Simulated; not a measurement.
A CCSD(T) single point on CH₆BNSi, SMILES `B[SiH2]C=N`.

```yaml
crystal:
  periodic: [false, false, false]
  atoms:
    - {symbol: B, position_ang: [-1.240350, 1.224832, -0.841288]}
    - {symbol: Si, position_ang: [-0.446936, -0.500172, -0.192687]}
    - {symbol: C, position_ang: [1.359044, -0.298150, 0.353095]}
    - {symbol: N, position_ang: [1.830037, -0.576812, 1.497278]}
    - {symbol: H, position_ang: [-0.582547, 1.963541, -1.513839]}
    - {symbol: H, position_ang: [-2.369096, 1.541623, -0.610661]}
    - {symbol: H, position_ang: [-0.483645, -1.417823, -1.373941]}
    - {symbol: H, position_ang: [-1.162790, -1.149699, 0.941588]}
    - {symbol: H, position_ang: [2.073783, 0.110732, -0.372981]}
    - {symbol: H, position_ang: [1.105602, -0.949373, 2.116435]}
basis:
  gaussian: {orbitals: def2-TZVPP}
correlation: {method: ccsd_t}
output: {orbitals: {seedname: orbitals}}
```

```sh
$ dft run in.yaml --threads 2 --pin off --events-out ev --progress --plain --max-ram 4352MiB
```

Output of the program, abridged:

```
Functional definition: HF
1279 factors; integrals over basis functions are off by at most 8.1e-4 eV
mean field evaluation 1: about -11137.4671 eV, gradient 3.1e1 eV
mean field evaluation 2: about -11137.6701 eV, gradient 3.2e1 eV
mean field evaluation 4: about -11140.7375 eV, gradient 4.5e0 eV
mean field evaluation 8: about -11140.8309 eV, gradient 3.8e-1 eV
mean field evaluation 16: about -11140.8325 eV, gradient 2.0e-6 eV
mean field -11140.83248549 eV, -409.4180423144 hartree, gradient 2.0e-6 eV, S^2 0.000000; 0 other end points of the search recorded, 0 dependent functions left out
8 core orbitals not correlated: weight in the atoms' cores, before any rotation towards them, 1.000 or more for the frozen orbitals, at most 0.000 for the correlated occupied ones
reference -11140.83248549 eV, -409.4180423144 hartree; 11, 11 occupied and 200, 200 virtual orbitals, 1279 factors
second order -15.85501310 eV of doubles, -0.00000000 eV of singles
cycle   1  -16.57747886 eV  change   -7.2e-1 eV  update   9.7e-2
cycle   2  -17.09890715 eV  change   -5.2e-1 eV  update   3.2e-2
cycle   3  -17.19878012 eV  change   -1.0e-1 eV  update   1.6e-2
cycle   4  -17.19248541 eV  change    6.3e-3 eV  update   4.9e-3
cycle   5  -17.19218321 eV  change    3.0e-4 eV  update   3.0e-3
cycle   6  -17.19280316 eV  change   -6.2e-4 eV  update   1.1e-3
cycle   7  -17.19249761 eV  change    3.1e-4 eV  update   6.6e-4
cycle   8  -17.19241469 eV  change    8.3e-5 eV  update   2.9e-4
cycle   9  -17.19249845 eV  change   -8.4e-5 eV  update   1.1e-4
cycle  10  -17.19247913 eV  change    1.9e-5 eV  update   5.3e-5
cycle  11  -17.19245912 eV  change    2.0e-5 eV  update   2.2e-5
perturbative correction -0.71846721 eV, -0.0264031829 hartree
Total energy: -11158.74341182 eV, -410.0762567166 hartree
```

Run time 63 s (2 threads of an Arm Neoverse V2 on a shared host); peak host memory 3.3 GiB.

MP2 recovers 88.5 % of the CCSD(T) correlation energy and the triples give 4.0 %; T1 = 0.0138.
